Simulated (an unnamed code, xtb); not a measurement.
# C4H3ClF2O: which of two isomers lies lower

We compare X, `C/C(F)=C(\F)C(=O)Cl`, a singlet, with Y, `O=C=C(CCl)C(F)F`, a singlet. Both are isolated molecules in the gas phase, relaxed with B3LYP/def2-SVP; each stands in its lowest conformer found.

X (Å):

```csv
atom,x (Å),y (Å),z (Å)
C,2.0523,0.5787,-0.2782
C,0.6019,0.8948,-0.2215
C,-0.4084,0.0196,-0.4340
C,-1.8429,0.3632,-0.3708
Cl,-2.9000,-1.0535,-0.7075
F,0.3268,2.1608,0.0667
F,-0.0888,-1.2495,-0.7223
O,-2.2983,1.4358,-0.1296
H,2.2184,-0.4771,-0.5213
H,2.5416,1.2122,-1.0370
H,2.5219,0.8107,0.6925
```

Y (Å):

```yaml
atoms:
  - { symbol: C, position_ang: [-1.5877, 0.9833, -0.9592] }
  - { symbol: C, position_ang: [-0.2877, 1.1173, -0.7233] }
  - { symbol: C, position_ang: [0.5264, 2.1731, -1.3965] }
  - { symbol: C, position_ang: [0.3615, 0.2255, 0.2999] }
  - { symbol: Cl, position_ang: [0.9917, 3.5321, -0.2589] }
  - { symbol: F, position_ang: [1.4014, -0.4525, -0.2615] }
  - { symbol: F, position_ang: [-0.5341, -0.6830, 0.7691] }
  - { symbol: O, position_ang: [-2.7195, 0.8715, -1.1851] }
  - { symbol: H, position_ang: [-0.0026, 2.6338, -2.2389] }
  - { symbol: H, position_ang: [1.4747, 1.7510, -1.7538] }
  - { symbol: H, position_ang: [0.7663, 0.7980, 1.1532] }
```

Question: Which of the two would you expect CCSD(T)/def2-SVP + ΔMP2/def2-TZVPP electronic energies to favour?

Answer: Too close to call at this level: CCSD(T)/def2-SVP + ΔMP2/def2-TZVPP gives E(Y) − E(X) = +0.10 kcal/mol.

How the difference moves with the method:

```tsv
level	geometry	E(Y) − E(X) (kcal/mol)	departure from the last row (kcal/mol)	job, with rough time for the two
GFN2-xTB	GFN2-xTB	+4.80	+4.71	optimisation
HF/STO-3G	GFN2-xTB	+10.31	+10.22	single point, 0.4 s
r2SCAN-D4/def2-SVP	GFN2-xTB	+8.17	+8.07	single point, 3.7 s
B3LYP/def2-SVP	B3LYP/def2-SVP	+5.33	+5.24	optimisation, 39 s
HF/def2-SVP	B3LYP/def2-SVP	−3.34	−3.43	part of the CCSD(T) run
MP2/def2-SVP	B3LYP/def2-SVP	−0.19	−0.29	part of the CCSD(T) run
CCSD(T)/def2-SVP	B3LYP/def2-SVP	+1.46	+1.36	single point
CCSD(T)/def2-SVP + ΔMP2/def2-TZVPP	B3LYP/def2-SVP	+0.10		single point, 71 s
```

As drawn, both hold the same kinds of bond in the same numbers. Structure X has 1 methyl group, Y 0.

The largest departure from CCSD(T)/def2-SVP + ΔMP2/def2-TZVPP is that of HF/STO-3G, 10.22 kcal/mol. The last row adds to CCSD(T) the change of the MP2 difference between the two basis sets, here −1.36 kcal/mol.

With thermal terms from frequencies at re-optimised GFN2-xTB minima (ideal gas, soft modes damped towards free rotors, one conformer each, 298.15 K, 1 atm): the zero-point term adds +0.34 kcal/mol; ΔH is +0.36 and ΔG +0.10 kcal/mol.

The correlated steps freeze 12 core orbitals. Codes used: unnamed code, xtb 6.7.1; the last row on 4 threads of Arm Neoverse V1 on a shared host.

Wall time of the runs with 11 atoms in the input: unnamed code (10 runs), 0.2 to 28 s each. They ran on 4 threads of Arm Neoverse V1. The times give a sense of scale. The machines were shared, so the times are rough. The unnamed code was a development build.
